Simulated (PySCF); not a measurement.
## ³³S chemical shifts

[PySCF 2.14.0 with density-fitted response routines: geometry from GFN2-xTB; GIAO PBE0/pcSseg-1 shieldings; rapidly exchanging positions averaged; isolated molecule; a single conformation; non-relativistic]

Shieldings were converted by a linear fit to measured shifts: ³³S: δ = 158.28 − 0.937σ (rms 33.3 ppm, 20 shifts vs sulfate, solution or neat liquid). Occasional misses reach two or three times the rms, and more in compound classes unlike the fitted ones.

(1) Give the ³³S shifts of `O[SiH2][SiH2]c1cccs1`, `C=C(OC)SC`.

(2) Order these by ³³S shift, lowest first.
A. C=CO[SiH2]SC=C
B. C=CC[Si@](N)(S)C#N
C. C=C(OC=O)[SiH2]OC(C)=S
D. Clc1nccs1
E. O=C[C@H]1CSC[SiH2]1
F. C=C([SiH2]OC(C)=S)C(=O)O

Answers

(1) 
```tsv
compound	environment	δ (ppm)
O[SiH2][SiH2]c1cccs1	aromatic ring sulfur	-63
C=C(OC)SC	sulfide sulfur	-290
```

(2) B (-523 ppm, sulfur bonded to Si, H), A (-392 ppm, sulfur bonded to C, Si), E (-297 ppm, sulfide sulfur), D (-43 ppm, aromatic ring sulfur), F (144 ppm, thione sulfur), C (239 ppm, thione sulfur).

Run times: 8 timed runs behind this (PBE0/pcSseg-1 NMR shielding; inputs of 8 to 18 atoms) took 9.4 s to 1.9 min of wall time each (median 52 s), on one thread of Arm Neoverse N1 or Arm Neoverse V1 (where recorded). Some hosts were shared with other jobs.
